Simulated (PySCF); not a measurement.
**29Si chemical shifts**

Relativity neglected, one computed conformer, equivalent nuclei averaged, isolated molecule. Structure optimised with GFN2-xTB; σ from GIAO-PBE0/pcSseg-1; PySCF.

Shieldings were converted by a linear fit to measured shifts: 29Si: δ = 279.94 − 0.822σ (rms 8.9 ppm, 72 shifts, 25.8 ppm with the 6 outliers that the fit left out vs TMS, solution or neat liquid). A few per cent of atoms miss by over 2 rms, more outside the fitted compound classes.

**Question.** Give the 29Si shifts of `FC(F)(F)[P@]1(=S)C[C@H]([SiH3])C1`, `C=C[Si@H](S)OC`, `CO[SiH2]SCC(=O)O[SiH3]`, `C=C[Si@@H](O)SC`, `C[Si](C)(C)c1cc(F)cnn1`.

**Answer.** 
| compound | environment | δ (ppm) |
| --- | --- | --- |
| FC(F)(F)[P@]1(=S)C[C@H]([SiH3])C1 | silicon bonded to C, 3 H | -59.0 |
| C=C[Si@H](S)OC | silicon bonded to C, O, S, H | -17.2 |
| [CH3:1][O:2][SiH2:3][S:4][CH2:5][C:6](=[O:7])[O:8][SiH3:9] | Si3: silicon bonded to O, S, 2 H | -22.3 |
| [CH3:1][O:2][SiH2:3][S:4][CH2:5][C:6](=[O:7])[O:8][SiH3:9] | Si9: silicon bonded to O, 3 H | -39.2 |
| C=C[Si@@H](O)SC | silicon bonded to C, O, S, H | -11.3 |
| C[Si](C)(C)c1cc(F)cnn1 | silicon bonded to 4 C | -9.4 |

**Question.** Match the shifts -1.0, -10.9, -58.1 ppm to `C=Cc1[nH]nc(S[SiH3])c1S`, `C=C1[Si@@H](O)CC[S@]1=O`, `C[SiH]1OC(=O)C(=O)O1`.

**Answer.** -1.0: C[SiH]1OC(=O)C(=O)O1 (silicon bonded to C, 2 O, H, in a 5-membered ring); -10.9: C=C1[Si@@H](O)CC[S@]1=O (silicon bonded to 2 C, O, H, in a 5-membered ring); -58.1: C=Cc1[nH]nc(S[SiH3])c1S (silicon bonded to S, 3 H).

Cost: 8 timed runs behind this (PBE0/pcSseg-1 NMR shielding; inputs of 12 to 22 atoms) took 26 s to 3.2 min of wall time each (median 74 s), on one thread of various Arm Neoverse and Intel Xeon processors (where recorded). Some hosts were shared with other jobs.
